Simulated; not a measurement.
Values are calculated unless marked as measured or tabulated.
Species: Gd III. Configuration: [Xe] 4f7 6s1 (not the ground configuration). Level of theory: scalar-relativistic Kohn-Sham, PBE, spin-unpolarised, spherical densities, finite nucleus; Fermi nuclear charge, rms radius 5.1569 fm (a radial shooting solver on a logarithmic mesh with Libxc functionals).

Normalised radial functions P(r) = r R(r), r in bohr:

r,4p,5p
0.0007817,0.0017,0.0006
0.001059,0.0029,0.0011
0.001424,0.0048,0.0018
0.00193,0.0080,0.0030
0.002616,0.0135,0.0050
0.003545,0.0226,0.0085
0.004767,0.0371,0.0139
0.00646,0.0614,0.0230
0.008755,0.0999,0.0375
0.01177,0.1571,0.0589
0.01595,0.2416,0.0905
0.02162,0.3533,0.1323
0.0293,0.4796,0.1793
0.0394,0.5791,0.2160
0.05339,0.5827,0.2161
0.07236,0.3899,0.1417
0.09729,-0.0316,-0.0182
0.1319,-0.5795,-0.2218
0.1787,-0.8790,-0.3208
0.2422,-0.5242,-0.1599
0.3256,0.4178,0.2091
0.4413,1.3286,0.4773
0.598,1.4734,0.2820
0.8041,0.9517,-0.2895
1.09,0.3653,-0.8163
1.477,0.0793,-0.9184
2.002,0.0085,-0.6359
2.691,0.0004,-0.2909
3.647,0.0000,-0.0801
4.943,0.0000,-0.0117
6.645,0.0000,-0.0008
9.006,0.0000,0.0000

4p: eigenvalue -292.83 eV, 2 radial nodes at r = 0.0955, 0.289 bohr, <r> = 0.585 bohr, 90 % of the charge inside 0.851 bohr. 5p: eigenvalue -43.414 eV, 3 radial nodes at r = 0.0946, 0.278, 0.700 bohr, <r> = 1.54 bohr, 90 % of the charge inside 2.24 bohr.

Time and hardware: the calculation behind this needed 0.15 s (wall time) on one thread (processor not recorded).
